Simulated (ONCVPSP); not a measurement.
Building the ONCV potential for copper (PBE, scalar-relativistic).

ONCVPSP 4.0.1 was run on this input:

```
# ATOM AND REFERENCE CONFIGURATION
# atsym  z   nc   nv     iexc    psfile
  Cu 29.00    4    3        4      upf
#
#   n    l    f
    1    0    2.00
    2    0    2.00
    2    1    6.00
    3    0    2.00
    3    1    6.00
    3    2    9.00
    4    0    2.00
#
# PSEUDOPOTENTIAL AND OPTIMIZATION
# lmax
    3
#
#   l,   rc,      ep,       ncon, nbas, qcut
    0    1.80    0.00    3    7    3.20
    1    0.95    0.00    3    6   14.80
    2    1.50    0.00    4    9    8.60
    3    1.55    0.04    4    7    7.80
#
# LOCAL POTENTIAL
# lloc, lpopt,  rc(5),   dvloc0
    4    5    0.80    0.00
#
# VANDERBILT-KLEINMAN-BYLANDER PROJECTORs
# l, nproj, debl
    0    2    1.60
    1    2    1.00
    2    3    0.80
    3    2    1.60
#
# MODEL CORE CHARGE
# icmod, fcfact, rcfact
    1    0.50    0.00
#
# LOG DERIVATIVE ANALYSIS
# epsh1, epsh2, depsh
   -4.00    5.00    0.02
#
# OUTPUT GRID
# rlmax, drl
    6.00    0.01
#
# TEST CONFIGURATIONS
# ncnf
    4
# nvcnf
#   n    l    f
    3
    3    1    6.00
    3    2   10.00
    4    0    1.00
#
    3
    3    1    6.00
    3    2   10.00
    4    0    0.00
#
    3
    3    1    6.00
    3    2    9.00
    4    0    0.00
#
    3
    3    1    6.00
    3    2    7.00
    4    0    0.00
#
```

Command:

```bash
oncvpsp.x < Cu.dat > Cu.out
```

Resulting log (shortened: citation, most of the input echo, consistency checks and plot data are left out):

```
ONCVPSP  (Optimized Norm-Conservinng Vanderbilt PSeudopotential)
scalar-relativistic version 4.0.1

#   n    l    f        energy (Ha)
    1    0    2.00    -3.2546576E+02
    2    0    2.00    -3.9257813E+01
    2    1    6.00    -3.3908754E+01
    3    0    2.00    -4.4098237E+00
    3    1    6.00    -2.8409875E+00
    3    2    9.00    -3.4980146E-01
    4    0    2.00    -2.1359831E-01

Reference configufation results
  iterations    32
  all-electron total energy (Ha)   -1.65477676D+03

Begin loop to  construct optimized pseudo wave functions
and semi-local pseudopoentials for all angular momenta

   Wellstate for l =  0  n =  5
     eigenvalue =   1.3864
     asymptotic potential =   1.8864
     half-point radius =  3.1292

Calculating optimized projector #   1

 for l=   0

    Fraction of norm inside rc  0.193924
    Optimizing pswf for qcut=   3.21 a_B^-1,  ecut=   5.14 Ha
    Residual kinetic energy error=  1.36D-03 Ha

    Energy error per electron        Cutoff
         Ha          eV             Ha
         0.01000     0.27211        3.25
         0.00100     0.02721        5.67
         0.00010     0.00272       31.62
         0.00001     0.00027       49.81

Calculating optimized projector #   2

 for l=   0

    Fraction of norm inside rc  0.220619
    Optimizing pswf for qcut=   3.21 a_B^-1,  ecut=   5.14 Ha
    Residual kinetic energy error=  2.01D-02 Ha

    Energy error per electron        Cutoff
         Ha          eV             Ha
         0.01000     0.27211        5.73
         0.00100     0.02721       18.36
         0.00010     0.00272       59.12

WARNING wellstate: negative energy specified for n= 4 l=  1
WARNING scattering state with energy  0.25000000
WARNING will be used for the first projector

   Wellstate for l =  1  n =  4
     eigenvalue =   0.2500
     asymptotic potential =   0.7500
     half-point radius =  3.1698

Calculating optimized projector #   1

 for l=   1

    Fraction of norm inside rc  0.781619
    Optimizing pswf for qcut=  14.81 a_B^-1,  ecut= 109.66 Ha
    Residual kinetic energy error=  6.56D-07 Ha

    Energy error per electron        Cutoff
         Ha          eV             Ha
         0.01000     0.27211       34.47
         0.00100     0.02721       43.12
         0.00010     0.00272       72.60
         0.00001     0.00027       89.41

Calculating optimized projector #   2

 for l=   1

    Fraction of norm inside rc  0.038513
    Optimizing pswf for qcut=  14.81 a_B^-1,  ecut= 109.66 Ha
    Residual kinetic energy error=  5.10D-08 Ha

    Energy error per electron        Cutoff
         Ha          eV             Ha
         0.01000     0.27211       26.00
         0.00100     0.02721       36.01
         0.00010     0.00272       44.84
         0.00001     0.00027       79.01

   Wellstate for l =  2  n =  4
     eigenvalue =   0.4502
     asymptotic potential =   0.9502
     half-point radius =  4.7650

   Wellstate for l =  2  n =  5
     eigenvalue =   1.2502
     asymptotic potential =   1.7502
     half-point radius =  4.6856

Calculating optimized projector #   1

 for l=   2

    Fraction of norm inside rc  0.858538
    Optimizing pswf for qcut=   8.59 a_B^-1,  ecut=  36.91 Ha
    Residual kinetic energy error=  7.78D-04 Ha

    Energy error per electron        Cutoff
         Ha          eV             Ha
         0.01000     0.27211       30.97
         0.00100     0.02721       36.15
         0.00010     0.00272      123.72
         0.00001     0.00027      160.87

Calculating optimized projector #   2

 for l=   2

    Fraction of norm inside rc  0.057637
    Optimizing pswf for qcut=   8.59 a_B^-1,  ecut=  36.91 Ha
    Residual kinetic energy error=  2.41D-04 Ha

    Energy error per electron        Cutoff
         Ha          eV             Ha
         0.01000     0.27211       27.22
         0.00100     0.02721       33.54
         0.00010     0.00272       40.55
         0.00001     0.00027       99.76

Calculating optimized projector #   3

 for l=   2

    Fraction of norm inside rc  0.060045
    Optimizing pswf for qcut=   8.59 a_B^-1,  ecut=  36.91 Ha
    Residual kinetic energy error=  6.95D-04 Ha

    Energy error per electron        Cutoff
         Ha          eV             Ha
         0.01000     0.27211       29.48
         0.00100     0.02721       36.00
         0.00010     0.00272       52.78
         0.00001     0.00027      138.44

   Wellstate for l =  3  n =  4
     eigenvalue =   0.0400
     asymptotic potential =   0.5400
     half-point radius = 62.6088

   Wellstate for l =  3  n =  5
     eigenvalue =   1.6400
     asymptotic potential =   2.1400
     half-point radius =  4.6645

Calculating optimized projector #   1

 for l=   3

    Fraction of norm inside rc  0.000000
    Optimizing pswf for qcut=   7.80 a_B^-1,  ecut=  30.42 Ha
    Residual kinetic energy error=  2.17D-06 Ha

    Energy error per electron        Cutoff
         Ha          eV             Ha
         0.01000     0.27211        0.00
         0.00100     0.02721        0.04
         0.00010     0.00272        0.12
         0.00001     0.00027        0.37

Calculating optimized projector #   2

 for l=   3

    Fraction of norm inside rc  0.040680
    Optimizing pswf for qcut=   7.80 a_B^-1,  ecut=  30.42 Ha
    Residual kinetic energy error=  3.44D-05 Ha

    Energy error per electron        Cutoff
         Ha          eV             Ha
         0.01000     0.27211        7.78
         0.00100     0.02721       15.48
         0.00010     0.00272       22.44
         0.00001     0.00027       90.20

Construct Vanderbilt / Kleinmman-Bylander projectors

B matrix Hermiticity error, ll=   0
   1   2    8.2965E-05

  Orthonormal projector coefficients  1.0217E+01  8.0423E-01

B matrix Hermiticity error, ll=   1
   1   2    4.0152E-04

  Orthonormal projector coefficients  7.7045E+00  1.1026E+00

B matrix Hermiticity error, ll=   2
   1   2    7.1875E-05
   1   3   -1.4105E-04
   2   3    2.4000E-05

  Orthonormal projector coefficients  3.2060E+02 -5.6896E+00 -4.2022E+00

B matrix Hermiticity error, ll=   3
   1   2    7.8604E-09

  Orthonormal projector coefficients -1.7558E+01 -6.7707E+00

Model core correction analysis
  based on d2Exc/dn_idn_j

d2excae - all-electron derivatives

   -3.920083D-02   -2.929674D-02   -1.950754D-03
   -2.934927D-02   -2.654553D-02   -3.032270D-03
   -2.217007D-03   -3.782338D-03   -2.903186D-03

d2excps - pseudofunction derivatives with no core correction

   -4.878709D-02   -3.059615D-02   -1.514197D-03
   -3.065110D-02   -2.968090D-02   -3.075517D-03
   -1.792472D-03   -3.859597D-03   -2.886329D-03

rms 2nd derivative error    3.423596E-03

Polynomial model core charge

d2excps - pseudofunction derivatives with core correction

   -4.019511D-02   -2.763320D-02   -1.447561D-03
   -2.768558D-02   -2.760896D-02   -2.990846D-03
   -1.713750D-03   -3.740858D-03   -2.807411D-03

rms 2nd derivative error    9.529958E-04

Pseudoatom total energy -142.382902

Diagnostic tests using Vanderbilt-Kleinman-Bylander pseudopotentials
  1 or more projectors used as specified by nproj input data

   l    rcore       rmatch      e in        delta e   norm test  slope test

   0   1.8024813   1.8572085  -0.2135983   0.0000182   1.0000482   0.9997681
   0   1.8024813   1.8572085   1.3864017   0.0002308   1.0001604   1.0001604

   1   0.9503571   0.9792120  -2.8409875  -0.0000201   1.0002074   1.0002508
   1   0.9503571   0.9792120   0.2500000   0.0000712   1.0004698   1.0004698

   2   1.5063689   1.5521055  -0.3498015  -0.0000042   1.0001403   1.0001489
   2   1.5063689   1.5521055   0.4501985   0.0000026   1.0002429   1.0002429
   2   1.5063689   1.5521055   1.2501985   0.0000211   1.0002389   1.0002389

   3   1.5521055   1.5992308   0.0400000   0.0000197   1.0000360   1.0000360
   3   1.5521055   1.5992308   1.6400000   0.0000470   1.0000966   1.0000966

 Testing for bound ghosts
   n   l    E NL Schr. Eq   E Basis Diag.   E Cutoff

       0                       -5.333314     57.20  WARNING - GHOST(-)
   1   0       -0.213580       -0.194108     57.20

   2   1       -2.841008       -2.840457    171.43

   3   2       -0.349806       -0.348741    244.47

 Testing for highly-localized positive-energy ghosts
       l    <radius>/rc     E Basis Diag.   E Cutoff

       2        0.973687       77.161395    244.47  WARNING - GHOST(+)

       2        0.468505      129.177566    244.47  WARNING - GHOST(+)

       2        0.533321      456.351925    244.47  WARNING - GHOST(+)

       3        0.762784        4.948569    120.75  WARNING - GHOST(+)

Test configuration 0

   n   l     f        eae           eps        diff
   1   0  2.0000 -325.46576020
   2   0  2.0000  -39.25781283
   2   1  6.0000  -33.90875409
   3   0  2.0000   -4.40982368
   3   1  6.0000   -2.84098750   -2.84100760   -2.01D-05
   3   2  9.0000   -0.34980146   -0.34980563   -4.17D-06
   4   0  2.0000   -0.21359831   -0.21358015    1.82D-05

    Total energies and differences
      AE_ref= -1.65477676D+03  AE_tst= -1.65477676D+03  dif=  0.00D+00
      PS_ref= -1.42382902D+02  PS_tst= -1.42382902D+02  dif= -1.14D-13
      PSP excitation error=  1.14D-13

Test configuration 1

   n   l     f        eae           eps        diff
   1   0  2.0000 -325.27451999
   2   0  2.0000  -39.04522397
   2   1  6.0000  -33.69828223
   3   0  2.0000   -4.21529237
   3   1  6.0000   -2.65123870   -2.64625897    4.98D-03
   3   2 10.0000   -0.18516466   -0.18619161   -1.03D-03
   4   0  1.0000   -0.16941097   -0.16903255    3.78D-04

    Total energies and differences
      AE_ref= -1.65477676D+03  AE_tst= -1.65484922D+03  dif= -7.25D-02
      PS_ref= -1.42382902D+02  PS_tst= -1.42456325D+02  dif= -7.34D-02
      PSP excitation error=  9.56D-04

Test configuration 2

   n   l     f        eae           eps        diff
   1   0  2.0000 -325.59186900
   2   0  2.0000  -39.35290449
   2   1  6.0000  -34.00678728
   3   0  2.0000   -4.53200588
   3   1  6.0000   -2.96913099   -2.96145278    7.68D-03
   3   2 10.0000   -0.50194273   -0.50370198   -1.76D-03

    Total energies and differences
      AE_ref= -1.65477676D+03  AE_tst= -1.65454971D+03  dif=  2.27D-01
      PS_ref= -1.42382902D+02  PS_tst= -1.42157219D+02  dif=  2.26D-01
      PSP excitation error=  1.36D-03

Test configuration 3

   n   l     f        eae           eps        diff
   1   0  2.0000 -326.21755518
   2   0  2.0000  -39.99094519
   2   1  6.0000  -34.64342349
   3   0  2.0000   -5.15541721
   3   1  6.0000   -3.58743895   -3.58195814    5.48D-03
   3   2  9.0000   -1.08881248   -1.08977643   -9.64D-04

    Total energies and differences
      AE_ref= -1.65477676D+03  AE_tst= -1.65376575D+03  dif=  1.01D+00
      PS_ref= -1.42382902D+02  PS_tst= -1.41371314D+02  dif=  1.01D+00
      PSP excitation error= -5.86D-04

Test configuration 4

   n   l     f        eae           eps        diff
   1   0  2.0000 -327.88651755
   2   0  2.0000  -41.70651641
   2   1  6.0000  -36.35500101
   3   0  2.0000   -6.75427960
   3   1  6.0000   -5.16839734   -5.14765895    2.07D-02
   3   2  7.0000   -2.60688351   -2.56774949    3.91D-02

    Total energies and differences
      AE_ref= -1.65477676D+03  AE_tst= -1.65013755D+03  dif=  4.64D+00
      PS_ref= -1.42382902D+02  PS_tst= -1.37769296D+02  dif=  4.61D+00
      PSP excitation error=  2.56D-02
```

Note: ghosts flagged at negative energy: s at -145.1 eV; GHOST(+) flagged for f at 134.7 eV. A true bound ghost makes a file unfit for plane-wave use.

The run took about 4.8 s on one core of a shared server CPU.
